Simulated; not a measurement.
A set of 12 reactions (group exchange), with CCSD(T)/CBS values in kJ/mol:

| reaction | ΔE |
| --- | --- |
| `BC1[SiH2][Se]1` + `O=COCF` → `BC(F)OC=O` + `C1[SiH2][Se]1` | 58.2 |
| `C=CO[SiH2]C` + `CC(C)OB(N)F` → `C[SiH2]OB(N)F` + `C=COC(C)C` | -20.4 |
| `[NH2][GeH2][SiH2]F` + `CC(N)F` → `CC(F)[SiH2]F` + `[NH2][GeH2][NH2]` | -15.7 |
| `[F][GeH]([Cl])[Br]` + GeH₄ → `[F][GeH]([Cl])[GeH3]` + HBr | 45.8 |
| `CC(=N)C[SeH]` + `N=C(O)[SiH3]` → `N=C(O)[SiH2][SeH]` + `CC(C)=N` | -94.5 |
| `C[CH2][Mg][CH2]C` + `OC(F)(F)Cl` → `C[CH2][Mg][Cl]` + `CCC(O)(F)F` | -310.2 |
| `[TeH]CI` + `OCF` → `OC(F)[TeH]` + `CI` | 3.0 |
| `C=NBCCl` + `[SiH3]S` → `S[SiH2]BCCl` + `C=N` | 115.4 |
| `CB1B[SiH2]1` + `C[SiH](N)O` → `C[Si](C)(N)O` + `B1B[SiH2]1` | -0.3 |
| `C[Si](C)(F)[SeH]` + `NC#CN` → `NC#C[SeH]` + `C[Si](C)(N)F` | -35.1 |
| `CC(=N)C[SeH]` + `B[CH2][GeH3]` → `B[CH2][GeH2][SeH]` + `CC(C)=N` | -106.5 |
| `O[SiH2]C[SiH2]O` + `CC` → `CCC[SiH2]O` + `O[SiH3]` | 78.7 |

Isolated molecules relaxed with PBE0-D4/def2-TZVP; ΔE leaves out vibrations. CCSD(T)/CBS adds triple-zeta CCSD(T) − MP2 to the extrapolated MP2 energy (def2 sets, frozen cores). This one scheme is used for every species. Functionals use def2-TZVPP. B3LYP here is the variant with VWN-RPA as its local correlation; programs differ in this. Elements past krypton have def2 core potentials. For Br, Ge, I, Mg, Se, Te outer-core shells are correlated without core-valence functions, which leaves a few kJ/mol of doubt a bond. Scalar relativity is left out up to krypton. Each species was taken in one conformer, which may not be the lowest. Close contacts that the SMILES don't draw, and that count in the energies: Cl···B 2.14 Å in `S[SiH2]BCCl`.

(1) Give the mean, mean absolute and largest difference (level minus CCSD(T)/CBS, kJ/mol) for: PBE-D4, r2SCAN-D4, PBE0-D4, B3LYP-D4, ωB97M-V, B2PLYP, PBE, r2SCAN, PBE0, B3LYP, HF/def2-TZVPP, MP2/def2-TZVPP, CCSD(T)/def2-TZVPP, SCS-MP2/def2-QZVPP. (Best estimate.)

The largest T1 diagnostic in the set is 0.015, for `CB1B[SiH2]1` (customary mark 0.02).

CCSD(T)/CBS is a level of theory with its own doubt, and the functionals carry their triple-zeta basis error, so these figures describe this set and don't rank the functionals.

## Answers

(1) The program gave:
| level | mean | mean absolute | largest |
| --- | --- | --- | --- |
| PBE-D4 | 4.4 | 7.2 | 23.2 |
| r2SCAN-D4 | 1.4 | 5.2 | -13.3 |
| PBE0-D4 | 2.7 | 5.0 | 14.3 |
| B3LYP-D4 | 3.1 | 5.1 | 16.3 |
| ωB97M-V | 0.9 | 2.6 | -7.0 |
| B2PLYP | 1.8 | 3.6 | 16.0 |
| PBE | 4.5 | 7.9 | 23.9 |
| r2SCAN | 1.5 | 5.5 | -13.4 |
| PBE0 | 2.8 | 5.7 | 15.1 |
| B3LYP | 3.2 | 6.4 | 25.8 |
| HF/def2-TZVPP | -0.2 | 11.2 | -33.6 |
| MP2/def2-TZVPP | 0.5 | 3.1 | -8.1 |
| CCSD(T)/def2-TZVPP | 0.4 | 2.1 | -6.4 |
| SCS-MP2/def2-QZVPP | 0.2 | 3.7 | -7.1 |

Wall-clock times of runs on species here (2 to 16 atoms): PBE-D4/def2-TZVPP single point (46 runs), 0.55 to 25 s each on 2 to 4 threads, plus one NVIDIA H100 GPU for 8 of the runs; r2SCAN-D4/def2-TZVPP single point (46 runs), 1.1 to 28 s each on 2 to 4 threads, plus one NVIDIA H100 GPU for 8 of the runs; PBE0-D4/def2-TZVP relaxation (46 runs), 2.5 to 83 s each on 2 to 4 threads, plus one NVIDIA H100 GPU for 9 of the runs; PBE0-D4/def2-TZVP vibrational analysis (32 runs), 3.5 s to 4.8 min each on 2 to 4 threads, plus one NVIDIA H100 GPU for 4 of the runs. They ran on various AMD EPYC, Arm Neoverse and Intel Xeon processors (where recorded). Some hosts and some GPUs were shared with other jobs. The program was a development build.
